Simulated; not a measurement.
Program: an electronic-structure code.

The input (input.yaml):

```yaml
crystal:
  periodic: [false, false, false]
  atoms:
    - { symbol: Si, position_ang: [0.027448, -0.074627, -0.011422] }
    - { symbol: Si, position_ang: [-0.110626, 0.185934, 2.229402] }
    - { symbol: H, position_ang: [-1.432461, 0.623328, 2.634874] }
    - { symbol: H, position_ang: [0.16378, -1.062826, 2.913132] }
    - { symbol: H, position_ang: [0.841363, 1.170765, 2.706678] }
    - { symbol: "N", position_ang: [1.733672, -0.215368, -0.372541] }
    - { symbol: H, position_ang: [1.971685, -0.383255, -1.376625] }
    - { symbol: H, position_ang: [2.334174, 0.573329, -0.039937] }
    - { symbol: F, position_ang: [-0.630763, 1.239156, -0.769729] }
    - { symbol: Si, position_ang: [-0.92682, -1.967933, -0.794065] }
    - { symbol: H, position_ang: [-0.635707, -3.091304, 0.075624] }
    - { symbol: H, position_ang: [-2.36967, -1.843791, -0.877895] }
    - { symbol: H, position_ang: [-0.438274, -2.295908, -2.120295] }
basis:
  gaussian: { orbitals: STO-3G }
hamiltonian:
  xc: lda
md:
  timestep: 0.5
  n_steps: 25
  ensemble: nve
  temperature: 300.0
  initial_velocities: maxwell_boltzmann
  seed: 269898
  temperature_schedule: [{ n_steps: 10, end_temperature: 100.0 }]
```

Launched with:

```bash
$ dft run input.yaml --threads 1 --pin off --max-ram 2048MiB --backend cpu --events-out ev --progress --plain --runs-dir out
```

Does this input run?

The input was rejected before any iteration.

```
Error: invalid value for `md.temperature_schedule`: only applies to ensemble: nvt_langevin, nvt_nose_hoover or npt_langevin, whose set-point it moves — drop it or switch ensemble
```

The LDA/STO-3G dynamics run behind this (13 atoms in its input) lasted 0.02 s of wall time on one thread of Arm Neoverse V2. The host was shared, and the program was a development build.
